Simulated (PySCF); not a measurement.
Isomers of C7H14Si, from PBE0-D3(BJ)/def2-SVP geometry optimisation, gas phase (PySCF 2.14.0). One conformer each, no zero-point energy, no frequencies.

Question: Which isomer lies lowest at this level?
A. `[CH3:1][CH:2]([CH3:3])[C@@H:4]1[CH:5]=[CH:6][CH2:7][SiH2:8]1` with C1–C2–C4–C5 -175°: A = 2728, B = 1273, C = 1085 MHz, dipole 0.46 D
B. `[CH3:1][CH:2]([CH3:3])[SiH:4]1[CH2:5][CH:6]=[CH:7][CH2:8]1` with C1–C2–Si4–C5 -171°: A = 3127, B = 1123, C = 909.1 MHz, dipole 0.60 D
C. `[CH2:1]=[CH:2][C:3](=[CH2:4])[CH2:5][CH2:6][SiH2:7][CH3:8]` with C1–C2–C3–C4 -176°, C2–C3–C5–C6 77°, C3–C5–C6–Si7 -178°, C5–C6–Si7–C8 62°: A = 2754, B = 827.5, C = 693.3 MHz, dipole 0.60 D

Answer: B. That is `CC(C)[SiH]1CC=CC1`, 5.4 kcal/mol below the next.

| SMILES | mapped SMILES | E (Eh) | relative (kcal/mol) | relative (kJ/mol) | dipole (D) |
| --- | --- | --- | --- | --- | --- |
| CC(C)[SiH]1CC=CC1 | [CH3:1][CH:2]([CH3:3])[SiH:4]1[CH2:5][CH:6]=[CH:7][CH2:8]1 | -563.93769 | 0.0 | 0.0 | 0.60 |
| CC(C)[C@@H]1C=CC[SiH2]1 | [CH3:1][CH:2]([CH3:3])[C@@H:4]1[CH:5]=[CH:6][CH2:7][SiH2:8]1 | -563.92909 | 5.4 | 22.6 | 0.46 |
| C=CC(=C)CC[SiH2]C | [CH2:1]=[CH:2][C:3](=[CH2:4])[CH2:5][CH2:6][SiH2:7][CH3:8] | -563.90064 | 23.3 | 97.3 | 0.60 |

Time and hardware: 3 timed runs behind this (PBE0-D3(BJ)/def2-SVP geometry optimisation; inputs of 22 atoms) needed 45 s to 3 min of wall time each, on one thread of various AMD EPYC, Arm Neoverse and Intel Xeon processors. The hosts were shared with other jobs, which can slow a run.
